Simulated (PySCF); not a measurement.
PySCF input file for B(F)2(OH)(HOMe) (CH₅BF₂O₂), SMILES CO.OB(F)F (of its parts, which are bonded in the computed structure), neutral, multiplicity 1, PBE0-D3(BJ)/def2-SVP. Geometry optimised at PBE0-D3(BJ)/def2-SVP. The structure was generated by enumeration; whether it is a known compound was not checked. The values are those of a single conformer.

```python
import numpy as np
from pyscf import gto, scf, dft, df
from pyscf.hessian import thermo

mol = gto.M(
    atom='''
    B     0.15236338    0.28807847    0.60793007
    F    -0.14099215    1.47976693    0.03747220
    F     1.43409365    0.14142765    1.03182488
    O    -0.86868508   -0.31757875    1.29916274
    H    -0.53556022   -1.02440805    1.85816629
    C    -0.83558923   -0.69320880   -1.75099962
    O     0.30242197   -0.72516289   -0.90005561
    H    -0.99680099    0.31308392   -2.16468733
    H    -1.69040549   -0.96026091   -1.11815715
    H    -0.72622367   -1.43263898   -2.55753946
    H     1.09290024   -0.42573351   -1.36796555
    ''',
    basis='def2-SVP',
    charge=0,
    spin=0,
    max_memory=1600,
    verbose=3,
)
mf = dft.RKS(mol, xc='pbe0').density_fit(auxbasis='def2-universal-jkfit')
mf.disp = 'd3bj'
mf.grids.level = 3
mf.conv_tol = 1e-11
mf.max_cycle = 100
mf.kernel()

# [left out here: the lines that compute and print the analytic Hessian (its translational invariance restored by hand, since the grid's response is missing), thermochemistry and intensities]
```

Program output:

```
[...]
Mode                                 6                   7                   8
Irrep
Freq [cm^-1]                      416.5077            453.9091            475.0875
Reduced mass [au]                   1.3419              4.1609              5.9034
Force const [Dyne/A]                0.1372              0.5051              0.7851
Char temp [K]                     599.2618            653.0741            683.5451
Normal mode                   x     y     z       x     y     z       x     y     z
       0   B                -0.01  0.01 -0.03   -0.01  0.08 -0.04   -0.09  0.01  0.02
       1   F                -0.01  0.05  0.05   -0.05  0.09 -0.05    0.11  0.04 -0.02
       2   F                -0.02 -0.01 -0.02   -0.06 -0.10  0.05   -0.09  0.03 -0.07
       3   O                -0.00 -0.03 -0.05    0.10 -0.02  0.01   -0.01 -0.08  0.08
       4   H                 0.13  0.56  0.61    0.29 -0.09 -0.19    0.14 -0.10 -0.04
       5   C                 0.01  0.01  0.02    0.01  0.00  0.02    0.02  0.01  0.02
       6   O                 0.03 -0.06 -0.02    0.01 -0.01  0.01    0.03 -0.03 -0.01
       7   H                 0.04  0.02  0.05   -0.01  0.01  0.05    0.05  0.01  0.02
       8   H                 0.02  0.02  0.04    0.02 -0.03  0.02    0.02  0.06  0.05
       9   H                -0.06  0.02 -0.01    0.00  0.03 -0.01   -0.05 -0.00  0.02
      10   H                 0.04 -0.13 -0.05    0.06 -0.23 -0.04   -0.04  0.26  0.06
Mode                                 9                  10                  11
Irrep
Freq [cm^-1]                      609.6636            634.8568            849.5952
Reduced mass [au]                   6.2658              1.5389             11.4127
Force const [Dyne/A]                1.3722              0.3654              4.8536
Char temp [K]                     877.1701            913.4176           1222.3783
Normal mode                   x     y     z       x     y     z       x     y     z
       0   B                 0.00  0.13  0.18    0.02 -0.03 -0.07   -0.01 -0.06 -0.06
       1   F                -0.02  0.01 -0.07   -0.03  0.03  0.03   -0.02  0.12 -0.05
       2   F                 0.06 -0.05 -0.02    0.00 -0.01  0.04    0.11 -0.01  0.04
       3   O                -0.03 -0.06 -0.06    0.05  0.04 -0.03   -0.09 -0.06  0.08
       4   H                -0.03  0.06  0.10    0.05  0.02 -0.05   -0.11 -0.09  0.06
       5   C                 0.01  0.00  0.01   -0.02 -0.01 -0.03   -0.02 -0.00 -0.02
       6   O                -0.03  0.00  0.04   -0.01 -0.09  0.02    0.02 -0.02 -0.01
       7   H                 0.03 -0.01 -0.02    0.11  0.02 -0.02   -0.01  0.01  0.01
       8   H                -0.03  0.02 -0.05   -0.08  0.08 -0.08    0.01  0.00  0.02
       9   H                 0.03 -0.00  0.01   -0.01 -0.00 -0.03   -0.04 -0.00 -0.02
      10   H                -0.10  0.24  0.07   -0.23  0.71  0.15    0.04 -0.03  0.00
Mode                                12                  13                  14
Irrep
Freq [cm^-1]                      994.2510           1076.5719           1103.2759
Reduced mass [au]                   1.3646              1.1887              4.9116
Force const [Dyne/A]                0.7948              0.8117              3.5224
Char temp [K]                    1430.5059           1548.9472           1587.3684
Normal mode                   x     y     z       x     y     z       x     y     z
       0   B                -0.04  0.03 -0.02   -0.01  0.01  0.02    0.02  0.02  0.02
       1   F                 0.01 -0.04  0.02    0.00 -0.01  0.00    0.00 -0.01 -0.00
       2   F                 0.05  0.00  0.01   -0.00 -0.00  0.00   -0.02 -0.00 -0.02
       3   O                -0.09  0.02 -0.00    0.02  0.00 -0.02   -0.00 -0.00  0.00
       4   H                 0.78  0.18 -0.27   -0.05  0.00  0.02   -0.01 -0.00  0.01
       5   C                -0.01  0.00 -0.01   -0.03  0.02 -0.10   -0.16 -0.00 -0.08
       6   O                 0.01 -0.00  0.00    0.02 -0.01  0.03    0.14  0.01  0.10
       7   H                -0.02 -0.00 -0.01   -0.35 -0.00 -0.01    0.02  0.01 -0.10
       8   H                 0.01 -0.01  0.01    0.28 -0.04  0.31   -0.24  0.01 -0.19
       9   H                -0.02 -0.00 -0.00   -0.33 -0.09 -0.04    0.03  0.03 -0.08
      10   H                 0.02  0.01  0.03    0.32  0.02  0.55    0.01 -0.05 -0.17
Mode                                15                  16                  17
Irrep
Freq [cm^-1]                     1181.7908           1329.8828           1368.7246
Reduced mass [au]                   1.2947              1.7068              3.5314
Force const [Dyne/A]                1.0653              1.7785              3.8979
Char temp [K]                    1700.3338           1913.4053           1969.2900
Normal mode                   x     y     z       x     y     z       x     y     z
       0   B                -0.00  0.00 -0.00    0.13 -0.02  0.01    0.16 -0.13  0.10
       1   F                 0.00 -0.00  0.00   -0.01  0.01 -0.01   -0.02  0.05 -0.02
       2   F                 0.00 -0.00  0.00   -0.04  0.00 -0.01   -0.05  0.01 -0.02
       3   O                 0.00  0.00 -0.00   -0.04 -0.01  0.02   -0.03  0.01 -0.01
       4   H                -0.00  0.00  0.00    0.09  0.01 -0.03    0.22  0.05 -0.08
       5   C                 0.02 -0.12 -0.03    0.06  0.02 -0.08   -0.03 -0.02  0.03
       6   O                -0.01  0.06  0.01   -0.02 -0.01  0.06   -0.01  0.01 -0.04
       7   H                 0.39  0.12  0.42   -0.22  0.06  0.12    0.13 -0.01 -0.00
       8   H                -0.04  0.27  0.05    0.28  0.00  0.20   -0.08  0.02 -0.02
       9   H                -0.43  0.17 -0.35   -0.18 -0.16  0.06    0.14  0.05 -0.01
      10   H                 0.00 -0.01  0.00   -0.32  0.02 -0.44    0.19 -0.01  0.28
Mode                                18                  19                  20
Irrep
Freq [cm^-1]                     1402.9578           1456.6543           1474.2068
Reduced mass [au]                   4.4213              1.1930              1.0795
Force const [Dyne/A]                5.1273              1.4915              1.3822
Char temp [K]                    2018.5439           2095.8012           2121.0554
Normal mode                   x     y     z       x     y     z       x     y     z
       0   B                 0.15  0.16 -0.11   -0.06 -0.03  0.03    0.01  0.03 -0.01
       1   F                 0.00 -0.04  0.02    0.00  0.00 -0.00    0.00 -0.01  0.00
       2   F                -0.03 -0.00 -0.00    0.01 -0.00  0.00   -0.00 -0.00  0.00
       3   O                -0.06 -0.05  0.05    0.02  0.01 -0.01   -0.00 -0.01  0.00
       4   H                -0.10 -0.05  0.07    0.00  0.01 -0.01   -0.03 -0.01  0.01
       5   C                -0.03 -0.01  0.01   -0.07 -0.02 -0.05   -0.03  0.03 -0.04
       6   O                -0.01 -0.01 -0.02   -0.01 -0.00  0.00    0.00  0.01 -0.02
       7   H                 0.12 -0.03 -0.08    0.28  0.09  0.06    0.33  0.27  0.45
       8   H                 0.05  0.05  0.14    0.33  0.13  0.55   -0.01 -0.31 -0.14
       9   H                 0.18  0.13 -0.08    0.54  0.06 -0.02    0.01 -0.47  0.43
      10   H                 0.08  0.05  0.17   -0.07 -0.02 -0.09    0.07  0.01  0.10
Mode                                21                  22                  23
Irrep
Freq [cm^-1]                     1485.6006           3068.4998           3172.3822
Reduced mass [au]                   1.0412              1.0326              1.1104
Force const [Dyne/A]                1.3539              5.7284              6.5841
Char temp [K]                    2137.4486           4414.8880           4564.3517
Normal mode                   x     y     z       x     y     z       x     y     z
       0   B                 0.00 -0.01  0.01    0.00 -0.00 -0.00   -0.00  0.00 -0.00
       1   F                -0.00  0.00 -0.00   -0.00  0.00 -0.00    0.00 -0.00  0.00
       2   F                -0.00  0.00 -0.00    0.00  0.00  0.00    0.00 -0.00 -0.00
       3   O                 0.00  0.00 -0.00   -0.00  0.00  0.00   -0.00 -0.00  0.00
       4   H                 0.01 -0.00 -0.01    0.00 -0.00  0.00    0.00 -0.00  0.00
       5   C                -0.02  0.04  0.02    0.03 -0.00  0.04   -0.01  0.09  0.02
       6   O                -0.01  0.01  0.02    0.00 -0.00  0.00    0.00 -0.00 -0.00
       7   H                 0.48 -0.07 -0.40   -0.09  0.58 -0.23    0.08 -0.61  0.25
       8   H                 0.24 -0.59  0.09   -0.33 -0.11  0.25   -0.00  0.01  0.01
       9   H                -0.33  0.12 -0.13    0.07 -0.43 -0.45    0.08 -0.45 -0.49
      10   H                -0.05  0.01 -0.06    0.01  0.00 -0.00    0.00 -0.00 -0.00
Mode                                24                  25                  26
Irrep
Freq [cm^-1]                     3207.1714           3852.6718           3943.6321
Reduced mass [au]                   1.1064              1.0672              1.0657
Force const [Dyne/A]                6.7050              9.3333              9.7655
Char temp [K]                    4614.4055           5543.1369           5674.0085
Normal mode                   x     y     z       x     y     z       x     y     z
       0   B                -0.00 -0.00 -0.00    0.00 -0.00 -0.00   -0.00  0.00 -0.00
       1   F                -0.00  0.00 -0.00   -0.00  0.00  0.00    0.00 -0.00  0.00
       2   F                 0.00 -0.00 -0.00    0.00  0.00  0.00   -0.00 -0.00  0.00
       3   O                 0.00 -0.00  0.00   -0.00  0.00 -0.00   -0.02  0.04 -0.04
       4   H                 0.00  0.00 -0.00    0.00 -0.00  0.00    0.31 -0.72  0.57
       5   C                -0.06 -0.02  0.07    0.00  0.00 -0.00   -0.00 -0.00 -0.00
       6   O                 0.00  0.00 -0.00    0.05  0.02 -0.03   -0.00 -0.00  0.00
       7   H                -0.04  0.26 -0.09   -0.00 -0.00 -0.00    0.00 -0.00  0.00
       8   H                 0.67  0.21 -0.50   -0.01 -0.00  0.01    0.00 -0.00 -0.00
       9   H                 0.03 -0.20 -0.20   -0.00 -0.00 -0.00    0.00  0.00  0.00
      10   H                -0.00 -0.00  0.01   -0.79 -0.29  0.47    0.01  0.00 -0.00
temperature 298.1500 [K]
pressure 101325.00 [Pa]
Rotational constants [GHz] 4.68746 2.62080 2.57196
Symmetry number 1
Zero-point energy (ZPE) 0.07928 [Eh]   208151.117 [J/mol]
                           tot       elec      trans        rot        vib
Entropy [J/mol/K]       350.970      0.000    165.910    111.807     73.253
Cv [J/mol/K]            105.601      0.000     12.472     12.472     80.658
Cp [J/mol/K]            113.916      0.000     20.786     12.472     80.658
Internal energy [J/mol]                      3718.434   3718.434 220433.575
Internal energy [Eh]   -415.44336  -415.53015
Enthalpy [J/mol]                             6197.391   3718.434 220433.575
Enthalpy [Eh]          -415.44242
Gibbs free energy [J/mol]                  -43268.601 -29616.851 198593.217
Gibbs free energy [Eh] -415.48227
mode   freq/cm-1   IR/(km/mol)
   1       73.90         3.531
   2      159.00         4.384
   3      168.14         1.149
   4      233.60        53.622
   5      275.56        17.893
   6      332.05        22.593
   7      416.51        81.870
   8      453.91        27.899
   9      475.09        24.200
  10      609.66       341.433
  11      634.86        68.516
  12      849.60        91.060
  13      994.25       121.964
  14     1076.57        22.097
  15     1103.28        76.028
  16     1181.79         0.675
  17     1329.88        65.118
  18     1368.72       340.821
  19     1402.96       343.814
  20     1456.65        22.619
  21     1474.21         0.973
  22     1485.60        12.937
  23     3068.50        28.285
  24     3172.38        13.247
  25     3207.17         0.881
  26     3852.67       103.244
  27     3943.63        83.576
max |gradient| / (hartree/bohr): 0.0001762478479873711
APT charges: [ 1.8069 -0.6333 -0.6589 -0.8112  0.3065  0.3962 -0.751   0.0035  0.0581
 -0.0123  0.2955]
```

Self-consistency was reached.

Cost: around 2.0 core-minutes (rough).
